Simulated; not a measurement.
Someone meant to run SVWN5/STO-3G on CF3O3S (SMILES O=S(=O)([O-])C(F)(F)F), charge -1, singlet, at a GFN2-xTB geometry (a gas-phase anion, which may not be bound at this level).

The program was given this input:
Input:
```yaml
crystal:
  periodic: [false, false, false]
  atoms:
    - {symbol: O, position_ang: [1.43759940, -0.31893974, 1.17113549]}
    - {symbol: S, position_ang: [0.92357543, -0.03591358, -0.15049648]}
    - {symbol: O, position_ang: [1.20167442, 1.28840781, -0.66027026]}
    - {symbol: O, position_ang: [1.03510126, -1.11234754, -1.10960410]}
    - {symbol: C, position_ang: [-0.92892797, 0.03612172, 0.15136868]}
    - {symbol: F, position_ang: [-1.26275110, 0.99198614, 1.03329425]}
    - {symbol: F, position_ang: [-1.40924817, -1.11942013, 0.63811600]}
    - {symbol: F, position_ang: [-1.61673848, 0.29420318, -0.97256107]}
basis:
  gaussian:
    orbitals: STO-3G
hamiltonian:
  xc: {name: SVWN5}
total_charge: -1
magnetization: {spin_polarized: true, initial_magnetization: 2}
```

Output, abridged:

```
Functional definition: SVWN5
623 factors; integrals over basis functions are off by at most 2.9e-5 eV
mean field evaluation 1: about -25640.9768 eV, gradient 4.8e1 eV
mean field evaluation 2: about -25234.3054 eV, gradient 1.1e2 eV
mean field evaluation 4: about -25648.7602 eV, gradient 3.2e1 eV
mean field evaluation 8: about -25661.7983 eV, gradient 1.2e1 eV
mean field evaluation 16: about -25662.8333 eV, gradient 1.7e0 eV
mean field evaluation 32: about -25662.7976 eV, gradient 7.3e-6 eV
mean field evaluation 64: about -25662.5407 eV, gradient 1.1e-5 eV
mean field evaluation 96: about -25660.5747 eV, gradient 1.3e1 eV
mean field evaluation 128: about -25659.5592 eV, gradient 4.3e0 eV
mean field evaluation 160: about -25662.6026 eV, gradient 3.3e0 eV
mean field -25662.86986889 eV, -943.0930727639 hartree, gradient 2.8e-5 eV, S^2 2.000999; 14 other end points of the search recorded, 0 dependent functions left out
reference -25662.86987678 eV, -943.0930730536 hartree; 38, 36 occupied and 6, 8 virtual orbitals, 623 factors
Total energy: -25662.86987678 eV, -943.0930730536 hartree
```

**Question.** Find the mistake and give the fix.

**Answer.** 2 unpaired electrons were typed, another state of the same parity. The run ends without an error, but with the wrong result: -943.09307 Eh against -943.31989 Eh for the correct input (142.3 kcal/mol). Signs: <S^2> 2.00 in place of 0.00. Mend: 0.
```diff
 total_charge: -1
-magnetization: {spin_polarized: true, initial_magnetization: 2}
```
